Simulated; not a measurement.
Species: Nd. Configuration: [Xe] 4f4 5f2 (not the ground configuration).

Calculated with a radial shooting solver on a logarithmic mesh with Libxc functionals: Dirac Kohn-Sham, Wu-Cohen GGA, spin-unpolarised, spherical densities, finite nucleus; open shells are shared between the two j in proportion to 2j + 1; Fermi nuclear charge, rms radius 4.9123 fm.

Energy parts (eV):
part                      energy
total                 -261992.08
kinetic                282503.50
electron-nucleus      -639734.96
Hartree                101281.35
exchange-correlation    -6041.97

Orbitals (lengths in bohr, moments of r in powers of bohr; <r^-3> diverges for s and p1/2; r(90%) holds 90 % of the orbital's charge):
orbital      occ.  eigenvalue (eV)      <r^4>      <r>  r(90%)   <r^-3>
1s1/2           2        -43359.83  1.527e-06  0.02363  0.0427        -
2s1/2           2        -7016.075  0.0002481   0.1005   0.156        -
2p1/2           2        -6639.466  0.0001551  0.08421   0.139        -
2p3/2           4        -6119.341  0.0001966  0.09063   0.147     7952
3s1/2           2        -1527.457   0.009939   0.2660   0.391        -
3p1/2           2        -1366.371   0.009169   0.2557   0.384        -
3p3/2           4        -1262.563    0.01096   0.2681   0.402     1633
3d3/2           4        -981.4647   0.008221   0.2394   0.375    270.2
3d5/2           6        -959.0225   0.008691   0.2433   0.380    243.9
4s1/2           2        -309.2361     0.2528   0.6074   0.873        -
4p1/2           2        -248.4330     0.2941   0.6238   0.908        -
4p3/2           4        -225.8919     0.3510   0.6521   0.949    355.4
4d3/2           4        -125.8810     0.5350   0.7016    1.06    49.00
4d5/2           6        -121.9014     0.5668   0.7118    1.07    43.73
4f5/2     1.71429          -9.0775      7.745    1.077    1.90    5.025
4f7/2     2.28571          -8.6685      8.398    1.093    1.94    4.854
5s1/2           2         -47.6526      8.744    1.471    2.12        -
5p1/2           2         -31.3937      14.74    1.654    2.42        -
5p3/2           4         -28.3217      18.09    1.741    2.54    47.92
5f5/2    0.857143          -0.6184      25260    10.75    15.6  0.01562
5f7/2     1.14286          -0.6172      25360    10.77    15.6  0.01629

The highest occupied level is 5f7/2 at -0.617 eV. The density falls to 0.001 e/bohr^3 at r = 3.65 bohr. Summed over all electrons, <r^2> = 301.5 bohr^2, which gives a Langevin (diamagnetic) susceptibility term of -239 x 10^-6 cm^3/mol. The electron density at the nucleus is 4.533e+05 e/bohr^3.

Cost: the run behind this took 0.29 s (wall time) on one thread (processor not recorded).
